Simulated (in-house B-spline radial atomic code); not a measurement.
Configurations of neutral flerovium, with energies counted from [Rn] 5f14 6d10 7s2 (7p1/2)2. Level of theory: Dirac-Hartree-Fock, average of each configuration as written, Fermi nucleus of rms radius 6.10357 fm; calculated with a radial B-spline atomic code at the basis-set limit. Energies include first-order Breit, QED and recoil terms.

Occupations are held fixed; configurations that lie above the ionisation limit could autoionise.

```
                                             configuration  E - E(ref) (eV)  highest orbital  its <r> (bohr)
                               [Rn] 5f14 6d10 7s2 (7p3/2)2            8.241            7p3/2           3.888
                      [Rn] 5f14 6d10 7s1 (7p1/2)2 (8f5/2)1           16.765            8f5/2           47.87
[Xe] 4f14 (5d3/2)4 (5d5/2)5 5f14 6s2 6p6 6d10 7s2 (7p3/2)3            323.3            7p3/2            3.51
```

Order these further configurations by energy, lowest first.
A. [Rn] 5f14 6d10 7s2 (7p3/2)1 (9p1/2)1
B. [Rn] (5f5/2)5 (5f7/2)8 6d10 7s2 (7p1/2)2 8s1
C. [Rn] 5f14 6d10 7s2 (7p1/2)1 (7p3/2)1
D. [Rn] 5f14 6d10 7s2 (7p1/2)1 (7d5/2)1

C (3.5963 eV), D (6.4984 eV), A (12.183 eV), B (104.61 eV).

Run times: 8 timed runs behind this took 3.4 to 13 s of wall time each (median 3.8 s), on one thread (processor not recorded).
